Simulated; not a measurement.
Correlation energies from several functionals, in hartree. Species: Rn [Rn]; Eu+ [Xe] 4f7 6s1; Th4+ [Rn]; No+ [Rn] 5f14 7s1; Rb [Kr] 5s1. Calculated with a radial shooting solver on a logarithmic mesh with Libxc functionals: non-relativistic Kohn-Sham, PBE, spin-polarised, spherical densities, point nucleus. Every spin shell is full or empty, so the densities are truly spherical. Functionals are evaluated on that one density, not self-consistently.

\begin{tabular}{lrrrrr}
functional & Rn & Eu+ & Th4+ & No+ & Rb \\ \hline
PW92 & -8.9914 & -6.1351 & -9.2452 & -10.936 & -3.3448 \\
PZ & -9.0018 & -6.1277 & -9.2568 & -10.949 & -3.3428 \\
Chachiyo & -8.8947 & -6.0525 & -9.1502 & -10.826 & -3.2971 \\
LYP & -4.6683 & -3.2185 & -4.7584 & -5.6243 & -1.7827 \\
P86 & -5.9824 & -3.9534 & -6.1309 & -7.3738 & -2.0494 \\
PW91 & -5.7063 & -3.7719 & -5.8543 & -7.0492 & -1.9509 \\
AM05 & -8.4811 & -5.7469 & -8.7299 & -10.361 & -3.0923 \\
TPSS & -5.3212 & -3.4991 & -5.4523 & -6.5871 & -1.8008 \\
Tao-Mo & -5.2043 & -3.4036 & -5.3392 & -6.4748 & -1.7194 \\
\end{tabular}

Run times: 5 timed runs behind this needed 0.3 to 0.52 s of wall time each (median 0.42 s), on one thread (processor not recorded).
